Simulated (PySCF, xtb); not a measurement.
C4H7FO, SMILES O(CC)/C=C\F.

GFN2-xTB (xtb) at its own geometry gives an orbital gap of 4.94 eV and a dipole moment of 0.99 D.

Coordinates come from a B3LYP-D3(BJ)/def2-SVP optimisation. The structure was generated by enumeration; whether it is a known compound was not checked. Other conformers were not sampled.

Task: What does PBE/def2-TZVP (PySCF) give? (Estimate from the structure and the level; the computed values follow.)

Result: gap 5.17 eV (levels -5.20 and -0.03 eV), dipole 0.46 D.
